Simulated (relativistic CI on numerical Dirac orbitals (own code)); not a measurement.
# Calculated levels, Bh IX

These numbers are calculated, not measured: Dirac-Coulomb-Breit CI, orbitals from a KLI potential per configuration, model QED, unscaled Slater integrals (own radial code, finite nucleus).

CI space (outside the closed core [Xe] 4f14 5d10): 5f13 6s2 6p6, 5f14 6s2 6p5, 5f13 6s2 6p5 6d, 5f12 6s2 6p6 6d, 5f13 6s2 6p5 6f, 5f14 6s 6p6, 5f12 6s2 6p6 7s, 5f13 6s2 6p5 7s, 5f12 6s2 6p6 5g, 5f13 6s 6p6 6d, 5f13 6s2 6p5 6g. Double excitations out of closed p, d and f shells are left out; levels of such configurations are missing from the list, as are those of other unlisted configurations, and high levels can miss mixing partners.

The lowest level is 5f14 6s2 6p5 2P°_3/2, with 100 % of that term; Hund's rules for 5f14 6s2 6p5 give 2P° with J = 3/2, in agreement.

```tsv
No.	Configuration	Term	J	E (cm⁻¹)	%	Lifetime (s)	jj configuration (%)
1	5f14 6s2 6p5	2P°	3/2	0	100		6p3/2^3 (100)
2	5f13 6s2 6p6	2F°	7/2	17493	100		5f7/2^7 (100)
3	5f13 6s2 6p6	2F°	5/2	49912	100	1.90e-03	5f5/2^5 5f7/2^8 (100)
4	5f14 6s2 6p5	2P°	1/2	256790	100	2.53e-06	6p1/2 6p3/2^4 (100)
5	5f13 6s2 6p5 6d	4D	7/2	321626	62	3.58e-07	5f7/2^7 6p3/2^3 6d3/2 (95)
6	5f13 6s2 6p5 6d	2G	7/2	330594	32	1.19e-07	5f7/2^7 6p3/2^3 6d3/2 (88)
7	5f13 6s2 6p5 6d	4P	5/2	331691	42	4.19e-09	5f7/2^7 6p3/2^3 6d3/2 (89)
8	5f13 6s2 6p5 6d	4G	9/2	332324	39	1.56e-08	5f7/2^7 6p3/2^3 6d3/2 (89)
9	5f13 6s2 6p5 6d	2P	3/2	335403	42	5.80e-09	5f7/2^7 6p3/2^3 6d3/2 (95)
10	5f13 6s2 6p5 6d	2F	5/2	336818	26	5.90e-08	5f7/2^7 6p3/2^3 6d3/2 (88)
11	5f13 6s2 6p5 6d	4H	11/2	338746	33		5f7/2^7 6p3/2^3 6d3/2 (92)
12	5f13 6s2 6p5 6d	4D	7/2	339556	32	1.60e-07	5f7/2^7 6p3/2^3 6d3/2 (90)
13	5f13 6s2 6p5 6d	2I	13/2	340588	47		5f7/2^7 6p3/2^3 6d3/2 (95)
14	5f13 6s2 6p5 6d	2H	9/2	341961	25	6.21e-08	5f7/2^7 6p3/2^3 6d3/2 (89)
15	5f13 6s2 6p5 6d	4F	9/2	343723	46	2.88e-08	5f7/2^7 6p3/2^3 6d3/2 (81)
16	5f13 6s2 6p5 6d	2S	1/2	348888	41	2.13e-08	5f7/2^7 6p3/2^3 6d3/2 (93)
17	5f13 6s2 6p5 6d	4G	11/2	350158	49		5f7/2^7 6p3/2^3 6d3/2 (88)
18	5f13 6s2 6p5 6d	4I	15/2	353298	97	3.55e-02	5f7/2^7 6p3/2^3 6d5/2 (97)
19	5f13 6s2 6p5 6d	2G	7/2	353890	33	7.88e-09	5f7/2^7 6p3/2^3 6d3/2 (69)
20	5f13 6s2 6p5 6d	2D	5/2	356693	22	1.43e-08	5f7/2^7 6p3/2^3 6d5/2 (49)
21	5f13 6s2 6p5 6d	2D	3/2	357309	32	2.73e-07	5f7/2^7 6p3/2^3 6d5/2 (73)
22	5f13 6s2 6p5 6d	4G	11/2	357355	51		5f7/2^7 6p3/2^3 6d5/2 (85)
23	5f13 6s2 6p5 6d	4G	5/2	357680	40	9.49e-09	5f5/2^5 5f7/2^8 6p3/2^3 6d3/2 (81)
24	5f13 6s2 6p5 6d	4H	13/2	358267	81		5f7/2^7 6p3/2^3 6d5/2 (91)
25	5f13 6s2 6p5 6d	2H	11/2	358780	59		5f7/2^7 6p3/2^3 6d5/2 (86)
26	5f13 6s2 6p5 6d	4F	9/2	358801	47	6.04e-08	5f7/2^7 6p3/2^3 6d5/2 (91)
27	5f13 6s2 6p5 6d	2D	5/2	359580	26	1.51e-09	5f7/2^7 6p3/2^3 6d5/2 (66)
28	5f13 6s2 6p5 6d	2F	7/2	360842	33	3.90e-08	5f7/2^7 6p3/2^3 6d5/2 (81)
29	5f13 6s2 6p5 6d	4D	3/2	360968	23	1.73e-09	5f5/2^5 5f7/2^8 6p3/2^3 6d3/2 (49)
30	5f13 6s2 6p5 6d	2D	3/2	362734	43	5.53e-09	5f7/2^7 6p3/2^3 6d3/2 (72)
31	5f13 6s2 6p5 6d	2F	5/2	363309	31	1.76e-09	5f7/2^7 6p3/2^3 6d3/2 (59)
32	5f13 6s2 6p5 6d	4G	7/2	364508	35	8.55e-09	5f5/2^5 5f7/2^8 6p3/2^3 6d3/2 (83)
33	5f13 6s2 6p5 6d	2P	1/2	364920	48	4.42e-10	5f7/2^7 6p3/2^3 6d5/2 (67)
34	5f12(3H) 6d	4F	9/2	365327	38	2.42e-07	5f7/2^6 6d3/2 (49)
35	5f13 6s2 6p5 6d	2F	7/2	367441	52	1.09e-08	5f7/2^7 6p3/2^3 6d5/2 (68)
36	5f13 6s2 6p5 6d	4G	5/2	368543	34	5.30e-09	5f5/2^5 5f7/2^8 6p3/2^3 6d3/2 (83)
37	5f13 6s2 6p5 6d	4H	9/2	368835	35	1.01e-08	5f5/2^5 5f7/2^8 6p3/2^3 6d3/2 (82)
38	5f13 6s2 6p5 6d	4F	3/2	369552	32	6.04e-10	5f5/2^5 5f7/2^8 6p3/2^3 6d3/2 (65)
39	5f12(3H) 6d	2K	15/2	374512	51		5f7/2^6 6d3/2 (95)
40	5f12(3H) 6d	4G	11/2	374938	20		5f7/2^6 6d3/2 (62)
41	5f13 6s2 6p5 6d	2G	9/2	375293	33	3.88e-08	5f7/2^7 6p3/2^3 6d5/2 (65)
42	5f13 6s2 6p5 6d	2F	7/2	375657	27	1.09e-08	5f5/2^5 5f7/2^8 6p3/2^3 6d3/2 (61)
43	5f13 6s2 6p5 6d	2P	1/2	375684	61	9.04e-07	5f7/2^7 6p3/2^3 6d5/2 (89)
44	5f13 6s2 6p5 6d	4H	13/2	375712	70		5f7/2^7 6p3/2^3 6d5/2 (96)
45	5f13 6s2 6p5 6d	4G	7/2	379352	20	7.07e-09	5f5/2^5 5f7/2^8 6p3/2^3 6d3/2 (53)
```

Energies count from the lowest computed level; ° marks odd parity; lifetimes are radiative, by E1, M1, E2 decay to levels of this space only; some are left blank where a channel outside the calculation adds to the decay or the decay crosses a small, uncertain gap. Percentages are summed over parent terms; the parents shown are those of the largest component, closed shells are left out there. Filled j subshells are mostly left out of the jj labels.

The mean weight of the leading LS term, summed over parents, in these 45 levels is 47 %, and that of the leading jj configuration (from the same eigenvectors) 81 %, so jj coupling describes them better and the LS labels are nominal.

At this charge configurations can still be misplaced by up to about 7 % of their energy. Levels and lines within the n = 5 or 6 shells can be off by up to 10 % or somewhat more, and those that change n by about 2 %, since core polarisation is missing. Levels that differ in their count of f electrons can be misplaced by several ten thousand cm⁻¹, since the correlation energy of f electrons is missing or only estimated; rates across such gaps can be off by orders of magnitude. The computed lowest level isn't the tabulated ground level, which NIST ASD gives as 5f13 2F°7/2.

LS names give the leading component of a level, which can be under half, so a name can repeat, a term be missing and a line seem to break the LS rules.

Cost: the calculation behind this needed 3 s (wall time) on one thread of AMD EPYC 7R43 (Zen 3). The host was shared with other jobs.
